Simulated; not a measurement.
CH₆FSi₂, SMILES `C[SiH](F)[SiH2]` radical. Charge 0, multiplicity 2. The structure was optimised at the PBE0-D4/def2-TZVP level.

```xyz
10

C     1.203   -0.740   -0.478
Si   -0.378    0.213   -0.700
F    -0.052    1.498   -1.613
Si   -1.341    0.963    1.288
H     1.016   -1.654    0.091
H     1.619   -1.020   -1.451
H     1.947   -0.150    0.060
H    -1.388   -0.601   -1.428
H    -2.225   -0.042    1.940
H    -0.401    1.534    2.292
```

(1) What is the dipole moment at PBE/def2-TZVPP? (Estimate.)

(2) And with r2SCAN, B3LYP, ωB97M-V? (An estimate is asked.)

(3) Give the Mulliken charges with PBE, ωB97M-V, B3LYP in def2-TZVPP. (Estimate.)

## Answers

(1) The program gave: 1.58 D, with components (0.62, -1.32, 0.61) D in this frame, pointing from negative to positive charge.

(2) The program gave: r2SCAN 1.59 D, B3LYP 1.58 D, ωB97M-V 1.50 D.

(3) The program gave:
| atom | PBE | ωB97M-V | B3LYP |
| --- | --- | --- | --- |
| C1 | -0.37 | -0.44 | -0.38 |
| Si2 | 0.49 | 0.51 | 0.57 |
| F3 | -0.29 | -0.32 | -0.33 |
| Si4 | -0.02 | -0.06 | 0.01 |
| H5 | 0.11 | 0.12 | 0.11 |
| H6 | 0.11 | 0.13 | 0.11 |
| H7 | 0.11 | 0.13 | 0.11 |
| H8 | -0.09 | -0.05 | -0.10 |
| H9 | -0.03 | 0.00 | -0.04 |
| H10 | -0.03 | -0.01 | -0.05 |

B3LYP here is the variant with VWN-RPA as its local correlation; programs differ in this.

Wall times of runs on this molecule (10 atoms): PBE0-D4/def2-TZVPP single point, 3.4 s; B97M-V/def2-TZVPP single point, 8 s; wB97M-V/def2-TZVPP single point, 11 s; PBE0-D4/def2-TZVP relaxation, 36 s; PBE0-D4/def2-TZVP vibrational analysis, 1.7 min. They ran on 4 threads of AMD EPYC 7B13. The hosts were shared with other jobs. The program was a development build.
